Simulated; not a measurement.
Reactions of CH5BrInN, SMILES `[CH3][In]([NH2])[Br]`.

Computed with an electronic-structure code on PBE0-D4/def2-TZVP structures; ΔE is electronic, products minus reactants. CCSD(T)/CBS adds triple-zeta CCSD(T) − MP2 to the extrapolated MP2 energy (def2 sets, frozen cores). This one scheme is used for every species, atoms too. Functionals use def2-TZVPP. B3LYP here is the variant with VWN-RPA as its local correlation; programs differ in this. No spin–orbit coupling; open shells (•) take unrestricted orbitals. Spin–orbit coupling would lower the free atoms: a little for C; clearly for Br; strongly for In. def2 core potentials past Kr. For Br, In outer-core shells are correlated without core-valence functions, so the limit isn't a true one: a few kJ/mol of doubt a bond, and 10 to 20 or more in all where bonds break to atoms. Scalar relativity is left out up to krypton. One conformer a species, not always the lowest.

```csv
reaction,CCSD(T)/CBS(def2) (kJ/mol)
`[CH3][In]([NH2])[Br]` + CH₃OH → `C[O][In]([CH3])[NH2]` + HBr,118
`[CH3][In]([NH2])[Br]` + HCl → `[CH3][In]([NH2])[Cl]` + HBr,20
`[CH3][In]([NH2])[Br]` → Br• + C• + 5 H• + In• + N•,2868
`[CH3][In]([NH2])[Br]` + H₂O → `[NH2][In]([OH])[Br]` + CH₄,-37
`[CH3][In]([NH2])[Br]` + H₂ → `[NH2][InH][Br]` + CH₄,?
`[CH3][In]([NH2])[Br]` → Br• + `[CH3][In][NH2]`•,395
`[CH3][In]([NH2])[Br]` + HBr → `[NH2][In]([Br])[Br]` + CH₄,-145
`[CH3][In]([NH2])[Br]` + H₂S → `[CH3][In]([SH])[Br]` + NH₃,-81
`[CH3][In]([NH2])[Br]` + HBr → `[CH3][In]([Br])[Br]` + NH₃,?
`[CH3][In]([NH2])[Br]` + silanol → `[CH3][In]([NH2])[O][SiH3]` + HBr,?
```

Question: Fill in the missing values. (An estimate is asked.)

Answer: Computed: `[CH3][In]([NH2])[Br]` + H₂ → `[NH2][InH][Br]` + CH₄: -33.8 kJ/mol; `[CH3][In]([NH2])[Br]` + HBr → `[CH3][In]([Br])[Br]` + NH₃: -125.4 kJ/mol; `[CH3][In]([NH2])[Br]` + silanol → `[CH3][In]([NH2])[O][SiH3]` + HBr: +86.5 kJ/mol.

Largest T1 diagnostic: 0.017, for `[CH3][In][NH2]`•.

Wall-clock times of runs on species here (2 to 13 atoms): PBE0-D4/def2-TZVPP single point (19 runs), 0.05 to 10 s each on 2 to 4 threads, plus one NVIDIA H100 GPU for 2 of the runs; PBE0-D4/def2-TZVP vibrational analysis (19 runs), 0.15 s to 7.3 min each on 2 to 4 threads, plus one NVIDIA H100 GPU for 3 of the runs. They ran on various AMD EPYC and Intel Xeon processors (where recorded). Some hosts and some GPUs were shared with other jobs. The program was a development build.
